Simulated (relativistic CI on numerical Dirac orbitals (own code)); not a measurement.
**Calculated levels, Sg100+**

Calculated at this level of theory: Dirac-Coulomb-Breit CI, separate exchange-only KLI orbitals for each configuration, model QED (radiative potential, 1s self-energy scaled to tabulated hydrogen-like ionisation energies), unscaled Slater integrals (own radial code, finite nucleus).

Configurations in the expansion (outside the closed core 1s2): 2s²2p², 2s2p³, 2p⁴, 2s²2p3s, 2s²2p3p, 2s²2p3d, 2p³3s, 2p³3p, 2s2p²3s, 2p³3d, 2s2p²3p, 2s²2p4s, 2s2p²3d, 2s²2p4p, 2s²2p4d, 2s²2p4f, 2s²3s², 2s²3s3p, 2s²3s3d, 2s²2p5s, 2s²3p², 2s²2p5p, 2s²2p5d, 2s²2p5f, 2s²2p5g, 2s²3p3d, 2s²3d², 2s2p3s², 2s2p²4s, 2s2p²4p, 2s2p3s3p, 2s2p²4d, 2s2p²4f, 2s2p3s3d, 2s2p3p², 2s2p3p3d. Levels of other configurations are missing.

The lowest level is 2s²2p² ³P0, with 67 % of that term; Hund's rules for 2s²2p² give ³P with J = 0, in agreement.

| No. | Configuration | Term | J | E (eV) | % | Next component (%) | Lifetime (s) | jj configuration (%) |
| --- | --- | --- | --- | --- | --- | --- | --- | --- |
| 1 | 2s²2p² | ³P | 0 | 0.0 | 67 | 33 ¹S |  | 2p1/2^2 (100) |
| 2 | 2s²2p² | ³P | 1 | 8276.1 | 100 |  | 3.35e-13 | 2p1/2 2p3/2 (100) |
| 3 | 2s²2p² | ¹D | 2 | 8287.9 | 66 | 34 ³P | 1.20e-11 | 2p1/2 2p3/2 (100) |
| 4 | 2s2p³ | ³P° | 2 | 8830.8 | 50 | 23 ⁵S° | 1.05e-11 | 2s 2p3/2 (100) |
| 5 | 2s2p³ | ¹P° | 1 | 8982.8 | 33 | 29 ³D° | 1.58e-15 | 2s 2p3/2 (100) |
| 6 | 2s²2p² | ³P | 2 | 16662.1 | 66 | 33 ¹D | 1.03e-13 | 2p3/2^2 (99) |
| 7 | 2s²2p² | ¹S | 0 | 16772.6 | 66 | 33 ³P | 9.99e-14 | 2p3/2^2 (99) |
| 8 | 2s2p³ | ⁵S° | 2 | 17082.2 | 51 | 45 ³D° | 6.25e-15 | 2s 2p1/2 2p3/2^2 (100) |
| 9 | 2s2p³ | ³D° | 3 | 17122.9 | 100 |  | 6.63e-15 | 2s 2p1/2 2p3/2^2 (100) |
| 10 | 2s2p³ | ³P° | 0 | 17262.4 | 100 |  | 2.05e-15 | 2s 2p1/2 2p3/2^2 (100) |
| 11 | 2s2p³ | ¹D° | 2 | 17296.6 | 74 | 21 ³D° | 1.05e-15 | 2s 2p1/2 2p3/2^2 (100) |
| 12 | 2s2p³ | ³S° | 1 | 17297.4 | 54 | 43 ³D° | 1.05e-15 | 2s 2p1/2 2p3/2^2 (100) |
| 13 | 2s2p³ | ³P° | 1 | 17304.3 | 65 | 33 ¹P° | 1.94e-15 | 2s 2p1/2 2p3/2^2 (100) |
| 14 | 2p⁴ | ³P | 2 | 17883.6 | 67 | 33 ¹D | 1.07e-15 | 2p3/2^2 (99) |
| 15 | 2p⁴ | ¹S | 0 | 17995.9 | 66 | 34 ³P | 1.03e-15 | 2p3/2^2 (99) |
| 16 | 2s2p³ | ³P° | 2 | 25580.4 | 50 | 21 ⁵S° | 2.09e-15 | 2s 2p3/2^3 (100) |
| 17 | 2s2p³ | ¹P° | 1 | 25731.8 | 34 | 27 ³D° | 8.75e-16 | 2s 2p3/2^3 (100) |
| 18 | 2s²2p3s | ³P° | 0 | 25930.6 | 100 |  | 6.02e-16 | 2p1/2 3s (100) |
| 19 | 2s²2p3s | ³P° | 1 | 25932.9 | 67 | 33 ¹P° | 5.22e-16 | 2p1/2 3s (100) |
| 20 | 2s²2p3p | ³D | 1 | 26079.0 | 74 | 22 ¹P | 3.72e-14 | 2p1/2 3p1/2 (100) |
| 21 | 2s²2p3p | ³P | 0 | 26185.8 | 66 | 33 ¹S | 1.87e-14 | 2p1/2 3p1/2 (99) |
| 22 | 2p⁴ | ³P | 1 | 26226.8 | 100 |  | 6.96e-16 | 2p1/2 2p3/2^3 (100) |
| 23 | 2p⁴ | ¹D | 2 | 26238.7 | 67 | 33 ³P | 7.03e-16 | 2p1/2 2p3/2^3 (100) |
| 24 | 2s2p²3s | ⁵P | 1 | 26456.5 | 38 | 33 ³S | 6.00e-16 | 2s 2p1/2^2 3s (100) |
| 25 | 2s2p²3s | ³P | 0 | 26536.9 | 66 | 32 ¹S | 6.27e-16 | 2s 2p1/2^2 3s (99) |
| 26 | 2s2p²3p | ³P° | 1 | 26625.3 | 33 | 19 ⁵D° | 3.40e-16 | 2s 2p1/2^2 3p1/2 (100) |
| 27 | 2s2p²3p | ³P° | 0 | 26632.2 | 54 | 38 ⁵D° | 3.09e-14 | 2s 2p1/2^2 3p1/2 (100) |
| 28 | 2s²2p3p | ³D | 2 | 28570.2 | 51 | 33 ¹D | 9.51e-15 | 2p1/2 3p3/2 (100) |
| 29 | 2s²2p3p | ³P | 1 | 28573.1 | 50 | 30 ³S | 1.06e-14 | 2p1/2 3p3/2 (100) |
| 30 | 2s²2p3d | ³F° | 2 | 28666.7 | 75 | 20 ¹D° | 8.30e-16 | 2p1/2 3d3/2 (100) |

Energies count from the lowest computed level; ° marks odd parity; lifetimes are radiative, by E1, M1, E2, M2 decay to levels of this space only. Filled j subshells are mostly left out of the jj labels.

The mean weight of the leading LS term, summed over parents, in these 30 levels is 65 %, and that of the leading jj configuration (from the same eigenvectors) 100 %, so jj coupling describes them better and the LS labels are nominal.

At this charge energies of transitions that change n are usually good to better than 1 %, and those within a shell (Δn = 0) to a few per cent.

LS names give the leading component of a level, which can be under half, so a name can repeat, a term be missing and a line seem to break the LS rules.

Run time: the calculation behind this took 4.2 s of wall time on one thread (processor not recorded).
